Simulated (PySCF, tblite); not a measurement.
Species: C5H8NOP.
Cartesian coordinates in Å at the GFN2-xTB level; atoms count from 1:
```
atom  x, y, z in Å
C1    -2.1235   -0.2974    0.5236
C2    -0.9531    0.2941    0.3312
C3    -0.7310    1.5839   -0.3822
P4     0.4952   -0.5565    1.0215
O5     0.2178   -1.6151    1.9902
C6     1.4906   -1.2167   -0.3979
C7     1.9787   -0.2100   -1.2854
N8     2.3654    0.6057   -1.9876
H9    -2.1801   -1.2221    1.0757
H10   -3.0503    0.1149    0.1583
H11   -1.6745    1.9981   -0.7298
H12   -0.2558    2.3017    0.2859
H13   -0.0688    1.4456   -1.2360
H14    1.3048    0.4759    1.5013
H15    2.3255   -1.7646    0.0522
H16    0.8514   -1.9286   -0.9325
```

Theory: B3LYP/def2-SVPD in PySCF (dipole) on a GFN2-xTB geometry, gas phase.

Take the most abundant isotopes and a rigid rotor. The values belong to one conformer with, in the numbering `[CH2:1]=[C:2]([CH3:3])[P@@H:4](=[O:5])[CH2:6][C:7]#[N:8]`, C1–C2–P4–O5 -15°, C2–P4–C6–C7 61°.

Task: Give the principal moments of inertia and the rotational constants in MHz.

Result: Ia = 220.00, Ib = 352.43, Ic = 512.53 u·Å²; 505379 MHz·u·Å²/I gives A = 2297, B = 1434, C = 986.0 MHz.

Task: Classify the top.

Result: An asymmetric top; Ray's κ = -0.317.

Task: Is it planar, by Δ = Ic − Ia − Ib?

Result: Not planar: Δ = Ic − Ia − Ib = -59.90 u·Å². For a rigid frame Δ = −2 Σ m c², so Σ m c² = 29.95 u·Å² lies off the ab plane: 10.56 from hydrogen and 19.39 from heavier atoms. The atom farthest from that plane is 1.69 Å away.

Task: Where do the levels up to J = 3 lie, in cm⁻¹?

Result: Above 0(0,0):
J = 1: 1(0,1) 0.0807, 1(1,1) 0.1095, 1(1,0) 0.1245
J = 2: 2(0,2) 0.2377, 2(1,2) 0.2560, 2(1,1) 0.3008, 2(2,1) 0.3872, 2(2,0) 0.3917
J = 3: 3(0,3) 0.4641, 3(1,3) 0.4733, 3(1,2) 0.5621, 3(2,2) 0.6294, 3(2,1) 0.6497, 3(3,1) 0.8132, 3(3,0) 0.8141
The levels of one J sum to (2J + 1)J(J + 1)(A + B + C)/3.

Task: Predict some low-J microwave lines.

Result: The dipole components are |μa| = 0.67 D, |μb| = 1.43 D, |μc| = 0.69 D. The squared components, which scale the intensities, stand as 0.22 : 1.00 : 0.23 (a : b : c). Some lines, for components of 0.1 D or more:

```tsv
type	branch	J(Ka,Kc)	MHz	lower level (cm⁻¹)
a	Q	1(1,0) ← 1(1,1)	448	0.110
c	Q	1(1,1) ← 1(0,1)	863	0.081
a	Q	2(1,1) ← 2(1,2)	1344	0.256
b	Q	2(1,1) ← 2(0,2)	1893	0.238
c	Q	3(2,2) ← 3(1,2)	2018	0.562
c	Q	2(2,1) ← 2(1,1)	2589	0.301
a	Q	3(1,2) ← 3(1,3)	2661	0.473
c	R	1(1,0) ← 0(0,0)	3731	0.000
b	Q	3(2,2) ← 3(1,3)	4680	0.473
a	R	2(0,2) ← 1(0,1)	4706	0.081
b	Q	3(3,0) ← 3(2,1)	4929	0.650
b	R	3(1,2) ← 2(2,1)	5242	0.387
b	R	2(1,2) ← 1(0,1)	5255	0.081
b	R	3(0,3) ← 2(1,2)	6238	0.256
a	R	3(1,3) ← 2(1,2)	6514	0.256
a	R	3(0,3) ← 2(0,2)	6787	0.238
b	R	3(1,3) ← 2(0,2)	7063	0.238
a	R	3(2,2) ← 2(2,1)	7260	0.387
a	R	3(2,1) ← 2(2,0)	7733	0.392
c	R	2(2,0) ← 1(1,0)	8012	0.124
c	R	2(2,1) ← 1(1,1)	8325	0.110
b	R	2(2,0) ← 1(1,1)	8460	0.110
c	R	3(2,1) ← 2(1,1)	10457	0.301
c	R	3(2,2) ← 2(1,2)	11193	0.256
b	R	3(2,1) ← 2(1,2)	11801	0.256
c	R	3(3,0) ← 2(2,0)	12662	0.392
b	R	3(3,0) ← 2(2,1)	12797	0.387
```

Task: Estimate the classical rotational partition function at 10 K, 25 K and 500 K.

Result: Point group C1, symmetry number σ = 1; q = (√π/σ)·√((kT/h)³/(ABC)), k/h = 20836.6 MHz/K: 2960 at 10 K, 11700 at 25 K, 1050000 at 500 K.

Its GFN2-xTB frequencies are all real (lowest 20 cm⁻¹). No vibrational averaging or centrifugal distortion is included, and the geometry carries the error of its method. A rigid rotor knows nothing of internal rotation, which can split or shift real lines. Quadrupole hyperfine structure (14N) is left out.

Hardware: one thread, Arm Neoverse V1, shared host. Cost: 49 s of wall time. This is the B3LYP/def2-SVPD job that gave the dipole, with the excitations it also computed.
